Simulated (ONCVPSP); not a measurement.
**Configuration tests for Hf (Z = 72) (ONCV)**

```json
{
  "Element": "Hf",
  "Generator": "ONCVPSP 4.0.1",
  "Type": "optimised norm-conserving Vanderbilt (ONCV)",
  "Functional": "PBE",
  "Relativity": "scalar-relativistic",
  "Frozen core": "[Kr] 4d10",
  "Valence charge": "26",
  "Reference configuration": "4f14 5s2 5p6 5d2 6s2",
  "Partial waves": "5s+6s: rc 1.50 bohr, ncon 4, nbas 7, qcut 7.2 1/bohr, 3 projectors, debl 0.8 Ha; 5p: rc 1.60 bohr, ncon 3, nbas 6, qcut 7.9 1/bohr, 2 projectors, debl 0.6 Ha; 5d: rc 2.10 bohr, ncon 4, nbas 7, qcut 5.2 1/bohr, 2 projectors, debl 2.5 Ha; 4f: rc 0.85 bohr, ncon 4, nbas 9, qcut 18.9 1/bohr, 3 projectors, debl 0.8 Ha",
  "Local potential": "polynomial inside 0.80 bohr (lpopt 1, dvloc0 1 Ha)",
  "Core correction": "polynomial model core, fcfact 0.25"
}
```

In the p channel the program set the typed energies aside and used -1.307, 0.250 Ha.

Energies are relative to the spin-unpolarised reference configuration 4f14 5s2 5p6 5d2 6s2; without spin polarisation the order of configurations can differ from experiment. Not all tests gave a result: 1 of 4 tests not solved or not reliable.

| valence configuration | charge | ΔE all-electron (eV) | error AE − PS (meV) |
| --- | --- | --- | --- |
| 4f14 5s2 5p6 5d2 6s1 | +1 | 7.977 | -2.9 |
| 4f14 5s2 5p6 5d2 6s0 | +2 | 22.157 | -8.3 |
| 4f14 5s2 5p6 5d2 6s0 6p1 | +1 | 12.656 | -4.2 |

Levels in the configuration 4f14 5s2 5p6 5d2 6s0 6p1:

```tsv
level	all-electron (eV)	pseudo (eV)
4f	-25.207	-25.239
5s	-75.395	-75.399
5p	-43.945	-43.944
5d	-10.351	-10.349
6p	-7.067	-7.067
```

Note: ghosts flagged at negative energy: s at -49.1 eV; GHOST(+) flagged for p at 167.2 eV. A true bound ghost makes a file unfit for plane-wave use.

Cost: the ONCVPSP run behind this took 7.6 s (wall time) on one thread (processor not recorded).
